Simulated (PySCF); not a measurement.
Isomers of C5H10F2OSi, mass 152.047 u with the commonest isotopes. The calculation used PySCF 2.14.0, PBE0-D3(BJ)/def2-SVP geometry optimisation, gas phase. One conformer each, none proved a minimum here; rigid rotors.

**Question.** Order these by out-of-plane moment Σ m c² = (Ia + Ib − Ic)/2, smallest first.
A. `[CH3:1][O:2][C:3]1([CH:4]([F:5])[F:6])[CH2:7][SiH2:8][CH2:9]1` with C1–O2–C3–C4 73°, O2–C3–C4–F5 -72°, O2–C3–C7–Si8 -134°, C3–C7–Si8–C9 13°, C7–Si8–C9–C3 -13°, O2–C3–C9–Si8 139°
B. `[F:1][CH:2]([F:3])[C@H:4]1[CH2:5][SiH2:6][CH2:7][CH2:8][O:9]1` with F1–C2–C4–C5 65°, C2–C4–C5–Si6 174°, C4–C5–Si6–C7 -40°, C5–Si6–C7–C8 40°, Si6–C7–C8–O9 -55°
C. `[F:1][CH:2]([F:3])[O:4][C@H:5]1[CH2:6][CH2:7][SiH2:8][CH2:9]1` with F1–C2–O4–C5 -89°, C2–O4–C5–C6 69°, O4–C5–C6–C7 63°, C5–C6–C7–Si8 33°, C6–C7–Si8–C9 -7°, C7–Si8–C9–C5 -20°
D. `[CH3:1][C@@H:2]1[CH2:3][SiH2:4][C@H:5]([F:6])[C@@H:7]([F:8])[O:9]1` with C1–C2–C3–Si4 -177°, C2–C3–Si4–C5 45°, C3–Si4–C5–F6 76°, Si4–C5–C7–F8 -72°
E. `[CH2:1]=[CH:2][CH2:3][C@@H:4]([O:5][SiH3:6])[CH:7]([F:8])[F:9]` with C1–C2–C3–C4 -121°, C2–C3–C4–O5 -57°, C3–C4–O5–Si6 -161°, C3–C4–C7–F8 61°

**Answer.** E (45.65 u·Å²), B (53.73 u·Å²), A (69.76 u·Å²), C (75.23 u·Å²), D (101.18 u·Å²).

**Question.** Order these by rotational constant C, largest first.
A. `[CH2:1]=[CH:2][CH2:3][C@@H:4]([O:5][SiH3:6])[CH:7]([F:8])[F:9]` with C1–C2–C3–C4 -121°, C2–C3–C4–O5 -57°, C3–C4–O5–Si6 -161°, C3–C4–C7–F8 61°
B. `[F:1][CH:2]([F:3])[O:4][C@H:5]1[CH2:6][CH2:7][SiH2:8][CH2:9]1` with F1–C2–O4–C5 -89°, C2–O4–C5–C6 69°, O4–C5–C6–C7 63°, C5–C6–C7–Si8 33°, C6–C7–Si8–C9 -7°, C7–Si8–C9–C5 -20°
C. `[F:1][CH:2]([F:3])[C@H:4]1[CH2:5][SiH2:6][CH2:7][CH2:8][O:9]1` with F1–C2–C4–C5 65°, C2–C4–C5–Si6 174°, C4–C5–Si6–C7 -40°, C5–Si6–C7–C8 40°, Si6–C7–C8–O9 -55°
D. `[CH3:1][O:2][C:3]1([CH:4]([F:5])[F:6])[CH2:7][SiH2:8][CH2:9]1` with C1–O2–C3–C4 73°, O2–C3–C4–F5 -72°, O2–C3–C7–Si8 -134°, C3–C7–Si8–C9 13°, C7–Si8–C9–C3 -13°, O2–C3–C9–Si8 139°
E. `[CH3:1][C@@H:2]1[CH2:3][SiH2:4][C@H:5]([F:6])[C@@H:7]([F:8])[O:9]1` with C1–C2–C3–Si4 -177°, C2–C3–Si4–C5 45°, C3–Si4–C5–F6 76°, Si4–C5–C7–F8 -72°
F. `[F:1][CH:2]([F:3])[C@@H:4]1[CH2:5][O:6][CH2:7][CH2:8][SiH2:9]1` with F1–C2–C4–C5 65°, C2–C4–C5–O6 174°, C4–C5–O6–C7 74°, C5–O6–C7–C8 -72°, O6–C7–C8–Si9 56°

**Answer.** E (1004 MHz), D (946.0 MHz), B (798.0 MHz), F (768.7 MHz), C (750.9 MHz), A (695.3 MHz).

**Question.** Order these by rotational constant B, largest first.
A. `[CH2:1]=[CH:2][CH2:3][C@@H:4]([O:5][SiH3:6])[CH:7]([F:8])[F:9]` with C1–C2–C3–C4 -121°, C2–C3–C4–O5 -57°, C3–C4–O5–Si6 -161°, C3–C4–C7–F8 61°
B. `[CH3:1][C@@H:2]1[CH2:3][SiH2:4][C@H:5]([F:6])[C@@H:7]([F:8])[O:9]1` with C1–C2–C3–Si4 -177°, C2–C3–Si4–C5 45°, C3–Si4–C5–F6 76°, Si4–C5–C7–F8 -72°
C. `[CH3:1][O:2][C:3]1([CH:4]([F:5])[F:6])[CH2:7][SiH2:8][CH2:9]1` with C1–O2–C3–C4 73°, O2–C3–C4–F5 -72°, O2–C3–C7–Si8 -134°, C3–C7–Si8–C9 13°, C7–Si8–C9–C3 -13°, O2–C3–C9–Si8 139°
D. `[F:1][CH:2]([F:3])[O:4][C@H:5]1[CH2:6][CH2:7][SiH2:8][CH2:9]1` with F1–C2–O4–C5 -89°, C2–O4–C5–C6 69°, O4–C5–C6–C7 63°, C5–C6–C7–Si8 33°, C6–C7–Si8–C9 -7°, C7–Si8–C9–C5 -20°

**Answer.** C (1260 MHz), B (1224 MHz), A (954.4 MHz), D (865.9 MHz).

```
                            SMILES  point group  Ia (u·Å²)  Ib (u·Å²)  Ic (u·Å²)      κ  μa (D)  μb (D)  μc (D)
          C=CC[C@@H](O[SiH3])C(F)F           C1     288.64     529.53     726.87  -0.51    0.39    0.87    0.30
           FC(F)[C@@H]1COCC[SiH2]1           C1     216.92     531.90     657.41  -0.77    1.67    1.34    0.69
            FC(F)O[C@H]1CC[SiH2]C1           C1     200.13     583.66     633.32  -0.92    1.13    0.18    2.68
              COC1(C(F)F)C[SiH2]C1           C1     272.73     401.02     534.23  -0.31    0.40    1.00    0.03
            FC(F)[C@H]1C[SiH2]CCO1           C1     205.10     575.43     673.07  -0.85    1.88    0.68    1.09
C[C@@H]1C[SiH2][C@H](F)[C@@H](F)O1           C1     292.91     412.81     503.36  -0.39    0.62    1.04    0.79
```

Cost: 6 timed runs behind this (PBE0-D3(BJ)/def2-SVP geometry optimisation; inputs of 19 atoms) took 3 to 7.5 min of wall time each (median 4.3 min), on one thread of various Arm Neoverse and Intel Xeon processors. The hosts were shared, so the times are rough.
